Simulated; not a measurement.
Reactions of C2H7BrSi (`[SiH3]CCBr`).

Calculated with an electronic-structure code (gas phase, PBE0-D4/def2-TZVP geometries, no zero-point term in ΔE). CBS: MP2 limit from def2 TZ/QZ plus the TZ coupled-cluster correction, frozen cores. This one scheme is used for every species. Functionals use def2-TZVPP. For Br, Ga, Se outer-core shells are correlated without core-valence functions, which leaves a few kJ/mol of doubt a bond. Scalar relativity is left out up to krypton. Each species was taken in one conformer, which may not be the lowest. Close contacts that the SMILES don't draw, and that count in the energies: Br···Al 2.72 Å in `[OH][AlH][CH2]Br`.

```
                                                          reaction  PBE0-D4 (kcal/mol)  ωB97X-V (kcal/mol)  CCSD(T)/CBS(def2) (kcal/mol)
             `[SiH3]CCBr` + `C[SiH2]O` → `C[SiH2]O[SiH3]` + `CCBr`               -25.4               -27.4                         -27.4
`[SiH3]CCBr` + `[OH][GaH][F]` → `[OH][Ga]([F])[CH2][SiH3]` + `CBr`               -10.9               -10.5                         -12.0
  `[SiH3]CCBr` + `[NH2][AlH][OH]` → `[OH][AlH][NH][SiH3]` + `CCBr`               -13.7               -14.6                         -14.6
`[SiH3]CCBr` + `[OH][AlH][SiH3]` → `[SiH3]C[O][AlH][SiH3]` + `CBr`                16.9                16.2                          18.4
                     `[SiH3]CCBr` + `OBO` → `OB(O)[SiH3]` + `CCBr`                 5.4                 6.0                           6.7
                          `[SiH3]CCBr` + `SS` → `[SiH3]CCSS` + HBr                -4.6                -3.9                          -4.0
         `[SiH3]CCBr` + `F[SiH](F)S` → `F[SiH](F)S[SiH3]` + `CCBr`               -17.4               -17.0                         -17.0
      `[SiH3]CCBr` + `[OH][AlH2]` → `[OH][AlH][CH2]Br` + `C[SiH3]`               -12.6               -11.6                         -12.3
         `[SiH3]CCBr` + `FBN[SiH3]` → `FBN([SiH3])[SiH3]` + `CCBr`               -11.7               -12.7                         -13.2
                       `[SiH3]CCBr` + H₂Se → `[SiH3]CC[SeH]` + HBr                -0.9                -0.6                          -1.1
```

Largest T1 diagnostic: 0.015, for `[OH][GaH][F]`.

Wall-clock times of runs on species here (2 to 14 atoms): PBE0-D4/def2-TZVPP single point (25 runs), 0.5 to 6.5 s each on 2 to 4 threads; wB97X-V/def2-TZVPP single point (25 runs), 1.1 to 15 s each on 2 to 4 threads; PBE0-D4/def2-TZVP relaxation (25 runs), 2.5 s to 1.9 min each on 2 to 4 threads; CCSD(T)/def2-TZVPP single point (25 runs), 0.89 s to 18 min each on 2 to 4 threads, plus one NVIDIA H100 GPU for one of the runs; PBE0-D4/def2-TZVP vibrational analysis (18 runs), 3.5 s to 6.1 min each on 2 to 4 threads. They ran on various AMD EPYC, Arm Neoverse and Intel Xeon processors (where recorded). Some hosts and some GPUs were shared with other jobs. The program was a development build.
